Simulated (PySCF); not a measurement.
A calculated (LDA, PySCF 2.14, x2c-TZVPPall with one added diffuse shell each of s, p, d, f type, scalar relativity by spin-free X2C-1e) atom or ion has these occupied shells.

```tsv
shell	electrons	orbital energy (eV)	rms radius, mean of both spins (bohr)
1s α	1	-98117.4	0.0169
1s β	1	-98117.3	0.0169
2s α	1	-17892.0	0.0684
2s β	1	-17892.0	0.0684
2p α	3	-15283.5	0.0635
2p β	3	-15283.4	0.0635
3s α	1	-4413.0	0.174
3s β	1	-4413.0	0.174
3p α	3	-3671.1	0.178
3p β	3	-3671.1	0.178
3d α	5	-2915.4	0.163
3d β	5	-2915.4	0.163
4s α	1	-1075.0	0.379
4s β	1	-1074.9	0.379
4p α	3	-830.31	0.406
4p β	3	-830.22	0.406
4d α	5	-549.22	0.429
4d β	5	-549.12	0.429
4f α	7	-248.21	0.443
4f β	7	-248.10	0.443
5s α	1	-232.20	0.814
5s β	1	-231.96	0.814
5p α	3	-159.94	0.921
5p β	3	-159.66	0.921
5d α	5	-77.508	1.15
5d β	5	-76.969	1.15
6s α	1	-51.932	1.87
6s β	1	-50.008	1.87
6p α	3	-35.862	2.27
```

Task: Name the element and its charge.

Result: Rn³⁺ (radon, charge +3), in [Xe] 4f14 5d10 6s2 6p3, high-spin 4S determinant.
